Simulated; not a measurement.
Values are calculated unless marked as measured or tabulated.
Pa-, 92 electrons, occupied as [Rn] 5f2 6d2 7s2.

Level of theory: scalar-relativistic Kohn-Sham, PBEsol, spin-unpolarised, spherical densities, finite nucleus; Fermi nuclear charge, rms radius 5.6995 fm; hard spherical wall at 15 bohr (a radial shooting solver on a logarithmic mesh with Libxc functionals).

Energy parts (eV):
total: -739711.83
kinetic: 864885.46
electron-nucleus: -1868692.74
Hartree: 276502.90
exchange-correlation: -12407.45

Orbitals (lengths in bohr, moments of r in powers of bohr; r(max) is where P^2 peaks):
\begin{tabular}{lrrrrr}
orbital & occ. & eigenvalue (eV) & r(max) & <1/r> & <r^4> \\ \hline
1s & 2 & -112847.1 & 0.008293 & 120.2 & 2.079e-07 \\
2s & 2 & -21010.32 & 0.04915 & 28.32 & 0.00002862 \\
2p & 6 & -17534.00 & 0.04185 & 23.81 & 0.00002574 \\
3s & 2 & -5280.621 & 0.1390 & 10.45 & 0.001011 \\
3p & 6 & -4312.267 & 0.1414 & 9.180 & 0.001195 \\
3d & 10 & -3454.394 & 0.1155 & 8.529 & 0.0009212 \\
4s & 2 & -1331.215 & 0.3097 & 4.558 & 0.02059 \\
4p & 6 & -1014.530 & 0.3305 & 4.022 & 0.02844 \\
4d & 10 & -689.9408 & 0.3337 & 3.633 & 0.03595 \\
4f & 14 & -344.0230 & 0.2907 & 3.287 & 0.04255 \\
5s & 2 & -289.2427 & 0.6463 & 2.045 & 0.3794 \\
5p & 6 & -191.9174 & 0.7178 & 1.766 & 0.6263 \\
5d & 10 & -88.1239 & 0.8152 & 1.458 & 1.323 \\
5f & 2 & 2.5849 & 1.112 & 0.8386 & 75.28 \\
6s & 2 & -40.6134 & 1.383 & 0.8713 & 9.321 \\
6p & 6 & -17.4101 & 1.653 & 0.6915 & 23.41 \\
6d & 2 & 2.0935 & 2.550 & 0.3303 & 1260 \\
6f & 0 & 4.3436 & 10.52 & 0.1132 & 12610 \\
7s & 2 & 0.0394 & 3.716 & 0.2737 & 1020 \\
7p & 0 & 2.1515 & 6.536 & 0.1603 & 5319 \\
7d & 0 & 3.7020 & 10.44 & 0.1599 & 11140 \\
\end{tabular}

The highest occupied level is 5f at 2.585 eV. The configuration is held as typed, so some empty levels lie below it. The electron density at the nucleus is 6.289e+06 e/bohr^3 (large components only). Summed over all electrons, <r^2> = 151.9 bohr^2, which gives a Langevin (diamagnetic) susceptibility term of -120 x 10^-6 cm^3/mol. The pressure on the wall is 0.00945 GPa.

Cost: the calculation behind this took 0.32 s (wall time) on one thread (processor not recorded).
